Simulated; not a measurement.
The multiplicity was assumed; other spin states weren't computed. The geometry has D3d symmetry (within 0.05 Å) and had no frequency check at the DFT level, so a distortion to lower symmetry isn't ruled out.

Species: Ga6N6 cluster started as a hexagonal prism (charge 0, multiplicity 1).

Calculation: B3LYP-D3(BJ)/def2-SVP run with an electronic-structure code. No frequencies were computed at this level.

Input:
```yaml
crystal:
  periodic: [false, false, false]
  atoms:
    - { symbol: Ga, position_ang: [1.767469, -0.002436, 0.997633] }
    - { symbol: N, position_ang: [1.015796, 1.753495, 1.076106] }
    - { symbol: Ga, position_ang: [-0.881214, 1.528742, 1.000848] }
    - { symbol: N, position_ang: [-2.027452, 0.000359, 1.075759] }
    - { symbol: Ga, position_ang: [-0.883796, -1.529629, 0.997646] }
    - { symbol: N, position_ang: [1.012935, -1.757494, 1.072086] }
    - { symbol: N, position_ang: [2.027172, -0.000425, -1.076443] }
    - { symbol: Ga, position_ang: [0.883677, 1.52975, -0.997387] }
    - { symbol: N, position_ang: [-1.013088, 1.758267, -1.072171] }
    - { symbol: Ga, position_ang: [-1.766502, 0.002499, -0.997212] }
    - { symbol: N, position_ang: [-1.016073, -1.754203, -1.076289] }
    - { symbol: Ga, position_ang: [0.880976, -1.528925, -1.000676] }
basis:
  gaussian: { orbitals: def2-svp }
hamiltonian:
  xc: b3lyp
  dispersion: d3bj
relax:
  max_steps: 150
  f_tol: 0.02
scf:
  lower_state_search: light
```

Output:

```
Functional definition: B3LYP
2965 factors; integrals over basis functions are off by at most 4.0e-4 eV
mean field evaluation 1: about -323115.9110 eV, gradient 1.6e2 eV
mean field evaluation 2: about -322884.7281 eV, gradient 2.9e2 eV
mean field evaluation 4: about -323162.9084 eV, gradient 4.1e1 eV
mean field evaluation 8: about -323166.3981 eV, gradient 4.2e-1 eV
mean field evaluation 16: about -323166.4235 eV, gradient 1.0e-3 eV
mean field -323166.42346920 eV, -11876.1470124236 hartree, gradient 1.6e-5 eV, S^2 0.000000; 0 other end points of the search recorded, 0 dependent functions left out
reference -323166.42376799 eV, -11876.1470234041 hartree; 114, 114 occupied and 162, 162 virtual orbitals, 2965 factors
relax step   1: F+E_penalty+E_count = -323167.87078999 eV  Δ(F+E_penalty+E_count) = +0.000e0 eV  max|allowed force component| = 6.039e-1 eV/Å  Δτ_max = 0.0000 Å  (40 SCF iters, accepted)
these checks for a lower state are left out or cut short: starts, cluster_reference, orbital_swaps, neighbouring_geometries, increment
2965 factors; integrals over basis functions are off by at most 4.0e-4 eV
mean field -323166.53709245 eV, -11876.1511880012 hartree, gradient 1.4e-5 eV, S^2 0.000000; 0 other end points of the search recorded, 0 dependent functions left out
reference -323166.53738977 eV, -11876.1511989274 hartree; 114, 114 occupied and 162, 162 virtual orbitals, 2965 factors
relax step   2: F+E_penalty+E_count = -323167.99895222 eV  Δ(F+E_penalty+E_count) = -1.282e-1 eV  max|allowed force component| = 2.299e-1 eV/Å  Δτ_max = 0.0312 Å  (39 SCF iters, accepted)
these checks for a lower state are left out or cut short: starts, cluster_reference, orbital_swaps, neighbouring_geometries, increment
2965 factors; integrals over basis functions are off by at most 4.1e-4 eV
mean field evaluation 32: about -323166.5093 eV, gradient 5.1e0 eV
mean field -323166.56286953 eV, -11876.1521352913 hartree, gradient 1.8e-5 eV, S^2 0.000000; 0 other end points of the search recorded, 0 dependent functions left out
reference -323166.56316577 eV, -11876.1521461780 hartree; 114, 114 occupied and 162, 162 virtual orbitals, 2965 factors
relax step   3: F+E_penalty+E_count = -323168.03029733 eV  Δ(F+E_penalty+E_count) = -3.135e-2 eV  max|allowed force component| = 5.771e-2 eV/Å  Δτ_max = 0.0195 Å  (39 SCF iters, accepted)
these checks for a lower state are left out or cut short: starts, cluster_reference, orbital_swaps, neighbouring_geometries, increment
2965 factors; integrals over basis functions are off by at most 4.2e-4 eV
mean field -323166.55940745 eV, -11876.1520080623 hartree, gradient 1.5e-5 eV, S^2 0.000000; 0 other end points of the search recorded, 0 dependent functions left out
reference -323166.55970386 eV, -11876.1520189553 hartree; 114, 114 occupied and 162, 162 virtual orbitals, 2965 factors
relax step   4: F+E_penalty+E_count = -323168.02340164 eV  Δ(F+E_penalty+E_count) = +6.896e-3 eV  max|allowed force component| = 1.538e-1 eV/Å  Δτ_max = 0.0216 Å  (38 SCF iters, rejected (line search))
these checks for a lower state are left out or cut short: starts, cluster_reference, orbital_swaps, neighbouring_geometries, increment
2965 factors; integrals over basis functions are off by at most 4.2e-4 eV
mean field -323166.56535446 eV, -11876.1522266108 hartree, gradient 1.3e-5 eV, S^2 0.000000; 0 other end points of the search recorded, 0 dependent functions left out
reference -323166.56565070 eV, -11876.1522374977 hartree; 114, 114 occupied and 162, 162 virtual orbitals, 2965 factors
relax step   5: F+E_penalty+E_count = -323168.03165449 eV  Δ(F+E_penalty+E_count) = -1.357e-3 eV  max|allowed force component| = 1.014e-2 eV/Å  Δτ_max = 0.0071 Å  (38 SCF iters, accepted)
2965 factors; integrals over basis functions are off by at most 4.2e-4 eV
mean field evaluation 64: about -323166.5653 eV, gradient 6.5e-2 eV
mean field -323166.56535446 eV, -11876.1522266108 hartree, gradient 1.3e-5 eV, S^2 0.000000; 1 other end points of the search recorded, 0 dependent functions left out
reference -323166.56565070 eV, -11876.1522374977 hartree; 114, 114 occupied and 162, 162 virtual orbitals, 2965 factors
Total energy: -323168.03195074 eV, -11876.2061230300 hartree
Atom 0 at     1.752363    -0.002511     0.968407 Å, force    -0.006802     0.000009    -0.002350 eV/Å
Atom 1 at     1.009476     1.742917     1.034297 Å, force    -0.004548    -0.007924     0.010059 eV/Å
Atom 2 at    -0.874049     1.516704     0.971762 Å, force     0.003394    -0.006007    -0.002466 eV/Å
Atom 3 at    -2.014198     0.000485     1.034252 Å, force     0.009232    -0.000032     0.010067 eV/Å
Atom 4 at    -0.876521    -1.517448     0.968361 Å, force     0.003397     0.006019    -0.002339 eV/Å
Atom 5 at     1.006631    -1.746866     1.030401 Å, force    -0.004493     0.007895     0.009998 eV/Å
Atom 6 at     2.014182    -0.000483    -1.034284 Å, force    -0.009156     0.000006    -0.009983 eV/Å
Atom 7 at     0.876498     1.517438    -0.968375 Å, force    -0.003456    -0.005881     0.002368 eV/Å
Atom 8 at    -1.006657     1.746882    -1.030414 Å, force     0.004605    -0.007942    -0.010061 eV/Å
Atom 9 at    -1.752360     0.002511    -0.968424 Å, force     0.006695    -0.000038     0.002356 eV/Å
Atom 10 at    -1.009496    -1.742933    -1.034309 Å, force     0.004582     0.007998    -0.010143 eV/Å
Atom 11 at     0.874030    -1.516696    -0.971774 Å, force    -0.003449     0.005897     0.002494 eV/Å
Dipole moment:     0.000011    -0.000002     0.000004 e Å
```

Cost: roughly 6 core-minutes.
